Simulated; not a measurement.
Reaction (formal exchange of groups at the In–C bond): `C[CH2][InH][SH]` + `COCCS` → `[SH][InH][SH]` + `CCCCOC`

Calculated with an electronic-structure code (gas phase, PBE0-D4/def2-TZVP geometries, no zero-point term in ΔE). CCSD(T)/CBS adds triple-zeta CCSD(T) − MP2 to the extrapolated MP2 energy (def2 sets, frozen cores). Elements past krypton have def2 core potentials. For In outer-core shells are correlated without core-valence functions, which leaves a few kJ/mol of doubt a bond. One conformer a species, not always the lowest.

```json
{"species": "`C[CH2][InH][SH]`", "CCSD/def2-SVP energy (Eh)": "-666.95051"}
{"species": "`COCCS`", "CCSD/def2-SVP energy (Eh)": "-591.17255"}
{"species": "`[SH][InH][SH]`", "CCSD/def2-SVP energy (Eh)": "-986.21665"}
{"species": "`CCCCOC`", "CCSD/def2-SVP energy (Eh)": "-271.95940"}
```

Problem. Work out ΔE.

Solution. ΔE = (-986.21665) + (-271.95940) − (-666.95051) − (-591.17255) = -0.05299 Eh = -139.1 kJ/mol. CCSD(T)/CBS gives -124.8 kJ/mol.

Largest T1 diagnostic among the species: 0.014.

Leaving LDA and LC-ωPBE aside and taking each functional with its dispersion term where it has one, the values, not all of them listed here, spread over 16.0 kJ/mol, from B97M-V to BLYP-D4. From BLYP to BHLYP (50 % exact exchange), in def2-TZVPP and without D4, ΔE moves by −12.5 kJ/mol.

Wall times of runs on species here (6 to 18 atoms): BLYP-D4/def2-TZVPP single point (4 runs), 1.6 to 4.4 s each on 2 to 4 threads, plus one NVIDIA H100 GPU for one of the runs; PBE0-D4/def2-TZVP vibrational analysis (3 runs), 87 s to 2.6 min each on 2 to 4 threads. They ran on various AMD EPYC and Intel Xeon processors. The hosts and some GPUs were shared, so the times are rough. The program was a development build.
